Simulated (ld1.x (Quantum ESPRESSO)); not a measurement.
Varying the TM potential for Rn

Base potential:

Rn, norm-conserving Troullier–Martins (Kleinman–Bylander form), made with ld1.x (Quantum ESPRESSO) 7.5 (PBEsol, scalar-relativistic). Core [Xe] 4f14 5d10, reference 6s2 6p6. Waves: 6p (bound): rc 1.85 bohr; 6s (bound): rc 1.65 bohr. Local part: the s channel. Core correction: Bessel-smoothed model core, default radius (core density twice the valence density).

Cutoffs, loose and tight: the cutoffs (Ry, on a coarse ladder) from which the occupation-weighted sum of valence levels, in a spherical-Bessel basis at the reference potential, stays within 10 and 1 mRy of its value at 400 Ry. They do not see the model core or the augmentation charge, which bear on the density cutoff. Test errors are all-electron minus pseudo excitation energies from the reference, over the configurations 6s2 6p5; 6s2 6p4; 6s2 6p3; 6s2 6p5.5; 6s2 6p2; 6s1 6p6. A dash means not determined; rows that change the core or the reference have their own tests.

A true bound ghost makes a file unfit for plane-wave use even where its test errors are small: the radial tests pick states by their node count and pass the ghost by.

The default core radius of the base comes out at 1.47 bohr.

```tsv
change	outcome	cutoff, loose	cutoff, tight	bound ghosts	largest test error (meV)
base	generated	35 Ry	70 Ry	none	-195
core [Xe] 4f14, valence charge 18; reference 5d10 6s2 6p6; waves now 6p (bound): rc 2.00 bohr; 5d (bound): rc 1.65 bohr; 6s (bound): rc 1.65 bohr; core correction none	generated	70 Ry	120 Ry	none	-222
core correction Bessel-smoothed model core inside 1.78 bohr	generated	35 Ry	70 Ry	none	-199
functional LDA (PZ)	generated	35 Ry	70 Ry	none	-184
fully relativistic	generated	35 Ry	70 Ry	none	-157
reference 6s2 6p5.5	generated	35 Ry	70 Ry	d	-178
local potential the p channel	generated	35 Ry	70 Ry	none	-174
wave 6p (bound): rc 1.85 bohr becomes 6p (bound): rc 2.76 bohr	generated	35 Ry	70 Ry	none	-280
```

(1) What comes out with this change to the base: all radii but the core radius scaled by about 1.41 (s 2.32, p 2.60 bohr)?

Results:

(1) outcome: generated; cutoff, loose: 25 Ry; cutoff, tight: 35 Ry; bound ghosts: none; largest test error (meV): -164.

Timing: 9 timed runs behind this needed 1.1 to 5.8 s of wall time each (median 1.2 s), on one thread (processor not recorded).
